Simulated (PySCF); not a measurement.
A structure optimised at PBE0-D3(BJ)/def2-SVP (Å):
```
atom  x, y, z in Å
C1    -1.9105   -2.1186   -1.3296
Si2   -1.8671   -1.0478    0.2165
C3    -3.3933   -1.3840    1.2714
Se4   -0.1310   -1.5898    1.6311
Si5    1.7524   -1.2153    0.3584
C6     3.1570   -1.6867    1.5251
C7     1.8159   -2.2949   -1.1806
Si8    1.8702    1.0518   -0.2078
C9     3.4045    1.4031   -1.2456
C10    1.8930    2.1143    1.3443
Se11   0.1405    1.5938   -1.6302
Si12  -1.7478    1.2152   -0.3662
C13   -3.1463    1.6682   -1.5478
C14   -1.8295    2.3064    1.1639
H15   -1.1087   -1.8421   -2.0290
H16   -1.8078   -3.1851   -1.0774
H17   -2.8750   -1.9722   -1.8434
H18   -3.4203   -2.4392    1.5867
H19   -3.3960   -0.7569    2.1758
H20   -4.3103   -1.1714    0.6985
H21    3.0669   -2.7414    1.8303
H22    3.1477   -1.0652    2.4331
H23    4.1297   -1.5549    1.0240
H24    1.6142   -3.3484   -0.9321
H25    2.8195   -2.2274   -1.6317
H26    1.0840   -1.9639   -1.9309
H27    4.3157    1.1752   -0.6692
H28    3.4133    0.7930   -2.1617
H29    3.4390    2.4640   -1.5402
H30    1.0746    1.8426    2.0257
H31    1.8042    3.1825    1.0929
H32    2.8457    1.9584    1.8769
H33   -3.1202    1.0417   -2.4521
H34   -4.1224    1.5289   -1.0559
H35   -3.0634    2.7220   -1.8578
H36   -1.1219    1.9689    1.9346
H37   -1.6058    3.3552    0.9146
H38   -2.8447    2.2575    1.5906
```

Charge 0, singlet.

Question: Which heavy atoms are bonded, and with what formal order?

Answer: C1–Si2 1.88 Å (single); Si2–C3 1.89 Å (single); Si2–Se4 2.30 Å (single); Se4–Si5 2.30 Å (single); Si5–C6 1.89 Å (single); Si5–C7 1.88 Å (single); Si5–Si8 2.34 Å (single); Si8–C9 1.89 Å (single); Si8–C10 1.88 Å (single); Si8–Se11 2.30 Å (single); Se11–Si12 2.30 Å (single); Si12–C13 1.89 Å (single); Si12–C14 1.88 Å (single); Si2–Si12 2.34 Å (single). Bonds to hydrogen (Å): C1–H15 1.10; C1–H16 1.10; C1–H17 1.10; C3–H18 1.10; C3–H19 1.10; C3–H20 1.10; C6–H21 1.10; C6–H22 1.10; C6–H23 1.10; C7–H24 1.10; C7–H25 1.10; C7–H26 1.10; C9–H27 1.10; C9–H28 1.10; C9–H29 1.10; C10–H30 1.10; C10–H31 1.10; C10–H32 1.10; C13–H33 1.10; C13–H34 1.10; C13–H35 1.10; C14–H36 1.10; C14–H37 1.10; C14–H38 1.10.

Question: Give the structure as a SMILES string.

Answer: `C[Si]1(C)[Se][Si](C)(C)[Si](C)(C)[Se][Si]1(C)C`, C8H24Se2Si4.

Question: Which rings does it hold?

Answer: Si2–Se4–Si5–Si8–Se11–Si12 (6 members, 0.42 Å rms from planarity).

Question: Describe the place of each heavy atom.

Answer: C1 (×8): Si-methyl carbon; Si2/Si5/Si8/Si12: four-coordinate silicon; Se4/Se11: selenium bonded to 2 Si.

Question: What is the arrangement about Se4?

Answer: It has 2 neighbours (Si2, Si5) and is bent (angle 103.8°).

Question: What is the arrangement about Si2?

Answer: It has 4 neighbours (C1, C3, Se4, Si12) and is distorted tetrahedral (angles from 103.0° to 112.8°).

All values are computed, not measured.

Timing: the PBE0-D3(BJ)/def2-SVP geometry optimisation behind this (38 atoms in its input) took 22 min (wall time) on 2 threads of Intel Xeon Platinum 8259CL, with a peak memory of 3.8 GiB. The host was shared with other jobs, which can slow a run.
